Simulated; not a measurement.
Reactions of `O[SiH2]C#C[SiH3]`.

Program: an electronic-structure code. Geometries: PBE0-D4/def2-TZVP. ΔE: electronic, gas phase. CBS: MP2 limit from def2 TZ/QZ plus the TZ coupled-cluster correction, frozen cores. This one scheme is used for every species, atoms too. DFT in def2-TZVPP. No spin–orbit coupling; open shells (•) take unrestricted orbitals. Spin–orbit coupling would lower the free atoms: a little for C, O, Si. Bonds to Ge, Se are less sure, by a few kJ/mol each and by 10 to 20 or more in all where they break to atoms, as the def2 sets lack core-valence functions. Scalar relativity is left out up to krypton. Each species was taken in one conformer, which may not be the lowest.

```
                                                                       reaction  ωB97X-V (kJ/mol)  PBE0-D4 (kJ/mol)  CCSD/CBS(def2) (kJ/mol)  CCSD(T)/CBS(def2) (kJ/mol)
        `O[SiH2]C#C[SiH3]` + `CN[SiH](C)O` → `C[SiH](O)N[SiH2]O` + `CC#C[SiH3]`              -105              -107                     -104                        -103
                              `O[SiH2]C#C[SiH3]` + H₂O → `OC#C[SiH3]` + silanol               119               118                      140                         141
                                  `O[SiH2]C#C[SiH3]` → 2 C• + 6 H• + O• + 2 Si•              4112              4071                     4052                        4114
          `O[SiH2]C#C[SiH3]` + `N[SiH](O)O` → `O[SiH2]N[SiH](O)O` + `C#C[SiH3]`               -42               -38                      -40                         -41
                                       `O[SiH2]C#C[SiH3]` → `O=C1C[SiH]1[SiH3]`               185               158                      227                         218
                  `O[SiH2]C#C[SiH3]` + `NC(N)O` → `NC(O)N[SiH3]` + `C#C[SiH2]O`               -12                -7                      -11                         -10
      `O[SiH2]C#C[SiH3]` + `N[SiH2][SeH]` → `[SiH3]N[SiH2][SeH]` + `C#C[SiH2]O`               -18               -13                      -20                         -19
                           `O[SiH2]C#C[SiH3]` + CH₃OH → `COC#C[SiH3]` + silanol               103               102                      120                         120
`O[SiH2]C#C[SiH3]` + `OC(=S)[O][GeH3]` → `OC(=S)O[SiH3]` + `O[SiH2]C#[C][GeH3]`               -42               -42                      -45                         -45
                                       `O[SiH2]C#C[SiH3]` → `O[SiH]1C=C1[SiH3]`                28                16                       45                          43
```

Largest T1 diagnostic: 0.017, for `O=C1C[SiH]1[SiH3]`.

Wall-clock times of runs on species here (3 to 15 atoms): PBE0-D4/def2-TZVPP single point (22 runs), 0.2 to 8.5 s each on 2 to 4 threads, plus one NVIDIA H100 GPU for 2 of the runs; wB97X-V/def2-TZVPP single point (22 runs), 0.5 to 12 s each on 2 to 4 threads, plus one NVIDIA H100 GPU for 2 of the runs; PBE0-D4/def2-TZVP relaxation (22 runs), 0.8 to 92 s each on 2 to 4 threads, plus one NVIDIA H100 GPU for 2 of the runs; CCSD(T)/def2-TZVPP single point (22 runs), 0.3 s to 5.6 min each on 2 to 4 threads, plus one NVIDIA H100 GPU for 3 of the runs; PBE0-D4/def2-TZVP vibrational analysis (16 runs), 0.8 s to 3.7 min each on 2 to 4 threads. They ran on various AMD EPYC, Arm Neoverse and Intel Xeon processors (where recorded). Some hosts and some GPUs were shared, and the program was a development build.
